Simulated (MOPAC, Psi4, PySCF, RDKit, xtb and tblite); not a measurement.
Internal rotation in C₆H₈OS, SMILES CCc1ccc(O)s1. Scanned: dihedral C1–C2–C3–S8; all other coordinates were relaxed at GFN2-xTB. Points at φ and −φ are mirror images.

Atom numbering (GFN2-xTB optimised geometry, Å):
```
16

C     -2.2289     0.7151    -0.8658
C     -1.6901    -0.1458     0.2786
C     -0.2034    -0.2363     0.2413
C      0.5834    -1.2794    -0.1169
C      1.9729    -1.0053    -0.0698
C      2.2341     0.2659     0.3256
O      3.4532     0.8293     0.4663
S      0.7698     1.1522     0.6502
H     -1.8356     1.7268    -0.7926
H     -1.9311     0.2975    -1.8250
H     -3.3144     0.7603    -0.8265
H     -2.0994    -1.1556     0.2043
H     -2.0112     0.2838     1.2313
H      0.1872    -2.2364    -0.4072
H      2.7412    -1.7134    -0.3158
H      3.3723     1.7412     0.7667
```

- GFN2-xTB (xtb and tblite)
- UFF // GFN2-xTB (RDKit)
- AM1, restricted, heats of formation // GFN2-xTB (MOPAC)
- RKS-B3LYP/6-311+G** = PySCF 2.14.0 with restricted B3LYP/6-311+G**, spherical d, density fitting // GFN2-xTB
- B3LYP-D3(BJ)/def2-SVP // GFN2-xTB (Psi4)
- PBE-D3(BJ)/def2-SVP // GFN2-xTB (Psi4)

Energies in kcal/mol, each method relative to its own lowest point.

| φ / ° | GFN2-xTB | UFF | AM1 | RKS-B3LYP/6-311+G** | B3LYP-D3(BJ)/def2-SVP | PBE-D3(BJ)/def2-SVP |
|---|---|---|---|---|---|---|
| -165 | 0.8 | 2.6 | 0.3 | 0.3 | 0.4 | 0.4 |
| -150 | 0.9 | 2.0 | 0.3 | 0.6 | 0.8 | 0.7 |
| -135 | 0.8 | 1.2 | 0.1 | 0.8 | 1.0 | 1.0 |
| -120 | 0.6 | 0.4 | 0.0 | 0.8 | 1.0 | 1.0 |
| -105 | 0.4 | 0.0 | 0.0 | 0.6 | 0.8 | 0.7 |
| -90 | 0.1 | 0.0 | 0.1 | 0.3 | 0.4 | 0.4 |
| -75 | 0.0 | 0.4 | 0.1 | 0.0 | 0.1 | 0.1 |
| -60 | 0.1 | 1.0 | 0.2 | 0.0 | 0.0 | 0.0 |
| -45 | 0.3 | 1.6 | 0.2 | 0.3 | 0.2 | 0.2 |
| -30 | 0.6 | 2.2 | 0.2 | 0.9 | 0.7 | 0.6 |
| -15 | 0.9 | 2.5 | 0.2 | 1.6 | 1.2 | 1.0 |
| 0 | 1.0 | 2.6 | 0.2 | 1.9 | 1.5 | 1.2 |
| 15 | 0.9 | 2.5 | 0.2 | 1.6 | 1.2 | 1.0 |
| 30 | 0.6 | 2.2 | 0.2 | 0.9 | 0.7 | 0.6 |
| 45 | 0.3 | 1.6 | 0.2 | 0.3 | 0.2 | 0.2 |
| 60 | 0.1 | 1.0 | 0.2 | 0.0 | 0.0 | 0.0 |
| 75 | 0.0 | 0.4 | 0.1 | 0.0 | 0.1 | 0.1 |
| 90 | 0.1 | 0.0 | 0.1 | 0.3 | 0.4 | 0.4 |
| 105 | 0.4 | 0.0 | 0.0 | 0.6 | 0.8 | 0.7 |
| 120 | 0.6 | 0.4 | 0.0 | 0.8 | 1.0 | 1.0 |
| 135 | 0.8 | 1.2 | 0.1 | 0.8 | 1.0 | 1.0 |
| 150 | 0.9 | 2.0 | 0.3 | 0.6 | 0.8 | 0.7 |
| 165 | 0.8 | 2.6 | 0.3 | 0.3 | 0.4 | 0.4 |
| 180 | 0.7 | 2.8 | 0.3 | — | 0.2 | 0.2 |

Root-mean-square difference from the PBE-D3(BJ)/def2-SVP profile, itself a level with limits, after the best constant shift (kcal/mol): GFN2-xTB 0.2, UFF 1.0, AM1 0.4, RKS-B3LYP/6-311+G** 0.3, B3LYP-D3(BJ)/def2-SVP 0.1.

A dash means that the run gave no value there, or that the column was ended at a point which the program doubted or which failed a test of continuity chosen for this set; such a test can also cut sound points.
